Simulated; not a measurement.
Ts+, configuration [Rn] 5f14 6d10 7s(up 1, down 0) 7p5 (not the ground configuration).

All-electron calculation, scalar-relativistic Kohn-Sham, PBE, spin-polarised, spherical densities, finite nucleus; open shells are filled with parallel spins first (spin-orbit coupling, left out, can overturn this in heavy ions); Fermi nuclear charge, rms radius 6.13 fm (estimated from 0.836 A^(1/3) + 0.57 fm). Program: a radial shooting solver on a logarithmic mesh with Libxc functionals.

Energy parts (eV):
| part | energy |
|---|---|
| total | -1439144.89 |
| kinetic | 1988984.05 |
| electron-nucleus | -3909158.05 |
| Hartree | 501250.19 |
| exchange-correlation | -20221.09 |

Orbitals (lengths in bohr, moments of r in powers of bohr; r(max) is where P^2 peaks; r(90%) holds 90 % of the orbital's charge):
orbital  occ.  eigenvalue (eV)   <1/r>  r(90%)       <r>    r(max)
1s up       1        -217287.6   211.7  0.0173  0.008966  0.004617
1s down     1        -217287.5   211.7  0.0173  0.008966  0.004617
2s up       1        -45284.86   49.91  0.0601   0.03774   0.03127
2s down     1        -45284.83   49.91  0.0601   0.03774   0.03127
2p up       3        -32832.62   33.37  0.0647   0.03921   0.02996
2p down     3        -32832.60   33.37  0.0647   0.03921   0.02996
3s up       1        -12288.71   17.51   0.147   0.09922   0.09150
3s down     1        -12288.68   17.51   0.147   0.09922   0.09150
3p up       3        -8988.427   13.09   0.166    0.1105    0.1018
3p down     3        -8988.400   13.09   0.166    0.1105    0.1018
3d up       5        -7172.729   11.66   0.159    0.1026   0.08482
3d down     5        -7172.704   11.66   0.159    0.1026   0.08482
4s up       1        -3609.162   7.609   0.303    0.2115    0.2033
4s down     1        -3609.126   7.609   0.303    0.2115    0.2033
4p up       3        -2543.753   5.985   0.348    0.2416    0.2319
4p down     3        -2543.713   5.985   0.348    0.2416    0.2319
4d up       5        -1854.579   5.322   0.367    0.2499    0.2351
4d down     5        -1854.536   5.322   0.367    0.2499    0.2351
4f up       7        -1239.471   4.944   0.358    0.2361    0.1973
4f down     7        -1239.430   4.944   0.358    0.2361    0.1973
5s up       1        -995.8023   3.621   0.582    0.4142    0.4031
5s down     1        -995.7426   3.621   0.582    0.4142    0.4031
5p up       3        -637.0534   2.891   0.685    0.4853    0.4683
5p down     3        -636.9904   2.891   0.685    0.4853    0.4683
5d up       5        -381.4325   2.477   0.780    0.5439    0.5136
5d down     5        -381.3507   2.477   0.780    0.5439    0.5136
5f up       7        -150.9323   2.067   0.930    0.6250    0.5554
5f down     7        -150.8314   2.067   0.930    0.6249    0.5553
6s up       1        -216.8036   1.695    1.15    0.8215    0.7830
6s down     1        -216.6673   1.695    1.15    0.8213    0.7831
6p up       3        -113.7867   1.298    1.45     1.024    0.9538
6p down     3        -113.5781   1.300    1.44     1.022    0.9536
6d up       5         -41.7368  0.9659    1.95     1.342     1.178
6d down     5         -41.1643  0.9721    1.94     1.334     1.175
7s up       1         -34.6350  0.7053    2.61     1.838     1.665
7s down     0         -33.4997  0.7080    2.61     1.835     1.658
7p up       3         -14.7420  0.4820    3.77     2.607     2.278
7p down     2         -13.7028  0.4742    3.86     2.650     2.293

The highest occupied level is 7p down at -13.703 eV. The configuration is held as typed, so some empty levels lie below it. The electron density at the nucleus is 6.518e+07 e/bohr^3 (large components only).

The run behind this took 0.36 s of wall time on one thread (processor not recorded).
